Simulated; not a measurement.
Te46+, 6 electrons, occupied as 1s1 2s2 2p2 3p1 (not the ground configuration).

Method: scalar-relativistic Kohn-Sham, BLYP, spin-polarised, spherical densities, finite nucleus; open shells are filled with parallel spins first (spin-orbit coupling, left out, can overturn this in heavy ions); Fermi nuclear charge, rms radius 4.7423 fm; computed with a radial shooting solver on a logarithmic mesh with Libxc functionals.

Energy parts (hartree):
total: -2839.85848
kinetic: 3013.60537
electron-nucleus: -5967.82006
Hartree: 159.43940
exchange-correlation: -45.08319

Orbitals (lengths in bohr, moments of r in powers of bohr; <r^-3> diverges for s and p1/2):
orbital  occ.  eigenvalue (hartree)  <r^-3>
1s up       1             -1340.249       -
1s down     0             -1327.711       -
2s up       1             -313.3527       -
2s down     1             -310.8278       -
2p up       2             -300.2105    6379
2p down     0             -296.8685    6213
3s up       0             -132.4966       -
3s down     0             -131.2141       -
3p up       1             -128.3390    1805
3p down     0             -126.8601    1765
3d up       0             -124.1443   294.1
3d down     0             -123.0358   290.8

The highest occupied level is 3p up at -3492.3 eV. The configuration is held as typed, so some empty levels lie below it. The density falls to 0.001 e/bohr^3 at r = 0.66 bohr. Summed over all electrons, <r^2> = 0.1265 bohr^2, which gives a Langevin (diamagnetic) susceptibility term of -0.1 x 10^-6 cm^3/mol. The electron density at the nucleus is 1.317e+05 e/bohr^3 (large components only).

Cost: the run behind this took 0.07 s of wall time on one thread (processor not recorded).
